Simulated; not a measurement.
`C[Si](O)(F)Cl` + HBr → `C[Si](F)(Cl)Br` + H₂O at 400 K and 1 bar (ligand exchange at the Si–O bond).

Computed with an electronic-structure code on PBE0-D4/def2-TZVP structures; ΔE is electronic, products minus reactants. CCSD(T)/CBS is the MP2 limit (def2-TZVPP, def2-QZVPP) plus CCSD(T) − MP2 in def2-TZVPP, frozen cores. This one scheme is used for every species. For Br outer-core shells are correlated without core-valence functions, which leaves a few kJ/mol of doubt a bond. Scalar relativity is left out up to krypton. Each species was taken in one conformer, which may not be the lowest.

```
         species  CCSD(T)/CBS energy (Eh)  H − E (kJ/mol)  S (J/(mol·K))
 `C[Si](O)(F)Cl`               -964.48585           180.5          379.1
             HBr              -2573.91920            27.6          207.2
`C[Si](F)(Cl)Br`              -3462.01883           145.6          391.3
             H₂O                -76.37941            69.8          198.6
```

H − E and S are ideal-gas, rigid-rotor, harmonic terms from PBE0-D4/def2-TZVP, for one conformer and one mirror image of each species. 1 Eh = 2625.50 kJ/mol, R = 8.31446 J/(mol·K).

**Question.** By hand: ΔE, ΔH, ΔS and ΔG.

**Answer.** ΔE = (-3462.01883) + (-76.37941) − (-964.48585) − (-2573.91920) = 0.00681 Eh = 17.9 kJ/mol. Δ(H − E) = 145.6 + 69.8 − 180.5 − 27.6 = 7.3, so ΔH = 25.2 kJ/mol. ΔS = 391.3 + 198.6 − 379.1 − 207.2 = 3.6 J/(mol·K). ΔG = 25.2 − 400 × (3.6)/1000 = 23.8 kJ/mol.

**Question.** By hand: the equilibrium constant, and the temperature at which ΔG would vanish if ΔH and ΔS stayed fixed.

**Answer.** log₁₀ K = −ΔG/(RT ln 10) = -3.1. ΔG = 0 at ΔH/ΔS = 7000 K, far beyond where these terms or the molecules hold.

The number of gas molecules stays the same, so ΔS is small and ΔH decides. A doubt of 5 kJ/mol in ΔE shifts log₁₀ K by 0.7 here. Other conformers and mirror images would add mixing entropy, several J/(mol·K) or more a flexible species. These are equilibria of isolated gas molecules and say nothing of rates. Largest T1 diagnostic: 0.010 (customary marks: 0.02 for closed shells, 0.045 for open ones).

Wall times of runs on species here (2 to 9 atoms): PBE0-D4/def2-TZVPP single point (4 runs), 0.2 to 3.9 s each on 2 to 4 threads; CCSD(T)/def2-QZVPP single point (2 runs), 1.4 to 6.5 s each on 2 threads; PBE0-D4/def2-TZVP relaxation (4 runs), 0.8 to 30 s each on 2 to 4 threads; MP2/def2-QZVPP single point (2 runs), 16 to 22 s each on 4 threads; PBE0-D4/def2-TZVP vibrational analysis (4 runs), 0.8 s to 2.5 min each on 2 to 4 threads; CCSD(T)/def2-TZVPP single point (4 runs), 0.3 s to 3.4 min each on 2 to 4 threads. The processor was AMD EPYC 7R13 (where recorded). Some hosts were shared, and the program was a development build.
